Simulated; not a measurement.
Consider the substitution at a C–C bond: `N=C(O)C[SiH2]Cl` + `O=CO` → `O=COC[SiH2]Cl` + `N=CO`.

Gas-phase electronic energies from the program, PBE0-D4/def2-TZVP geometries. CCSD(T)/CBS adds triple-zeta CCSD(T) − MP2 to the extrapolated MP2 energy (def2 sets, frozen cores). This one scheme is used for every species. One conformer a species, not always the lowest.

`N=C(O)C[SiH2]Cl`:

Z-matrix (Å, degrees):
```
C
Si 1 1.882
C 1 1.492 2 111.7
H 1 1.094 2 107.3 3 120.5
H 1 1.091 2 108.9 3 -122.4
Cl 2 2.058 1 107.7 3 169.4
H 2 1.478 1 111.9 3 -72.3
H 2 1.481 1 110.4 3 51.8
O 3 1.348 1 111.1 2 65.4
N 3 1.263 1 129.4 2 -112.6
H 9 0.967 3 106.2 1 -178.9
H 10 1.014 3 111.7 1 -2.0
```

`O=CO`:

Z-matrix (Å, degrees):
```
C
O 1 1.194
O 1 1.335 2 125.1
H 1 1.099 2 125.1 3 -180.0
H 3 0.969 1 107.3 2 0.0
```

`O=COC[SiH2]Cl`:

```xyz
11

O     1.251   -1.355   -1.265
C     1.024   -0.244   -1.649
O     0.027    0.534   -1.235
C    -0.841   -0.037   -0.244
Si   -0.178    0.158    1.512
Cl   -0.301    2.136    2.056
H     1.610    0.294   -2.407
H    -1.002   -1.098   -0.456
H    -1.790    0.492   -0.347
H     1.239   -0.250    1.609
H    -1.040   -0.631    2.425
```

`N=CO`:

```xyz
6

N     0.371   -0.580    0.776
C    -0.027   -0.066   -0.302
O    -0.531    1.170   -0.355
H     0.720   -1.521    0.628
H    -0.023   -0.520   -1.295
H    -0.509    1.518    0.548
```

| level | ΔE (kJ/mol) |
| --- | --- |
| MP2/def2-TZVPP | 89.2 |
| HF/def2-QZVPP | 78.5 |

Q: What does CCSD(T)/CBS give? (Best estimate.)

A: the program gave: +82.8 kJ/mol. The listed levels differ from it by 6.4, -4.3 kJ/mol.

Largest T1 diagnostic among the species: 0.016.

From PBE to PBE0 (25 % exact exchange), in def2-TZVPP and without D4, ΔE moves by +5.5 kJ/mol.

CCSD(T)/CBS has its own doubt, a few kJ/mol and more with outer-core shells, so smaller differences from it don't rank the levels.

Wall times of runs on species here (5 to 12 atoms): PBE0-D4/def2-TZVPP single point (4 runs), 0.85 to 4.4 s each on 2 to 4 threads, plus one NVIDIA H100 GPU for one of the runs; CCSD(T)/def2-QZVPP single point (2 runs), 8 to 9.2 min each on 2 threads. They ran on various AMD EPYC and Arm Neoverse processors. The hosts and some GPUs were shared with other jobs. The program was a development build.
